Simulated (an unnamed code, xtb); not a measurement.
Breaking a bond: PH, singlet (an excited spin state: the ground state is a triplet).

GFN1-xTB (xtb); RMP2 = MP2 on RHF/cc-pVTZ, frozen core run with the unnamed code; RCCSD = CCSD on RHF/cc-pVTZ, frozen core (unnamed code).

Total energies in hartree (comparable only within one method and basis):

| R / Å | GFN1-xTB | RMP2 | RCCSD |
|---|---|---|---|
| 1.00 | -2.87527 | -341.20049 | -341.23194 |
| 1.07 | -2.94235 | -341.25881 | -341.29023 |
| 1.14 | -2.98343 | -341.29795 | -341.32939 |
| 1.21 | -3.00774 | -341.32308 | -341.35460 |
| 1.26 | -3.01821 | -341.33459 | -341.36621 |
| 1.30 | -3.02362 | -341.34077 | -341.37250 |
| 1.36 | -3.02806 | -341.34603 | -341.37795 |
| 1.39 | -3.02901 | -341.34718 | -341.37922 |
| 1.44 | -3.02911 | -341.34733 | -341.37960 |
| 1.50 | -3.02734 | -341.34518 | -341.37777 |
| 1.56 | -3.02396 | -341.34110 | -341.37408 |
| 1.64 | -3.01754 | -341.33354 | -341.36712 |
| 1.72 | -3.00933 | -341.32435 | -341.35865 |
| 1.86 | -2.99183 | -341.30624 | -341.34208 |
| 2.03 | -2.96852 | -341.28328 | -341.32153 |
| 2.19 | -2.94727 | -341.26244 | -341.30353 |
| 2.44 | -2.91705 | -341.23333 | -341.27990 |
| 2.74 | -2.88710 | -341.20528 | — |
| 3.01 | -2.86679 | -341.18662 | — |
| 3.42 | -2.84680 | -341.16915 | — |
| 3.96 | — | -341.16273 | — |
| 4.67 | — | -341.17474 | — |

A dash means that the run gave no value there, or that the column was ended at a point which the program doubted or which failed a test of continuity chosen for this set; such a test can also cut sound points.

The restricted form behind RMP2 keeps the bonding electrons paired and can't separate into open-shell fragments. The T1 diagnostic of CCSD on the restricted reference of RMP2, RCCSD exceeds 0.045 at 2.74 to 4.67 Å.
